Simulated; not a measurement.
All-electron atom: Rf3+ in [Rn] 5f14 7s1. Calculated with a radial shooting solver on a logarithmic mesh with Libxc functionals: non-relativistic Kohn-Sham, exchange-only LDA, spin-polarised, spherical densities, point nucleus; open shells are filled with parallel spins first (spin-orbit coupling, left out, can overturn this in heavy ions); relativity is left out, which matters for an element this heavy.

Normalised radial functions P(r) = r R(r), r in bohr:

r            7s up
0.0007746   0.0125
0.001242    0.0191
0.001991    0.0282
0.003192    0.0395
0.005117    0.0502
0.008203    0.0528
0.01315     0.0336
0.02108    -0.0182
0.0338     -0.0783
0.05419    -0.0574
0.08758     0.0826
0.1404      0.0739
0.2251     -0.1535
0.3609      0.0382
0.5786      0.1929
0.9276     -0.2945
1.487      -0.1432
2.384       0.5708
3.822       0.5454
6.128       0.1041
9.824       0.0026

7s up: eigenvalue -23.677 eV, 6 radial nodes at r = 0.0184, 0.0675, 0.164, 0.345, 0.711, 1.63 bohr, <r> = 3.17 bohr, 90 % of the charge inside 4.45 bohr.

Timing: the run behind this took 0.5 s (wall time) on one thread (processor not recorded).
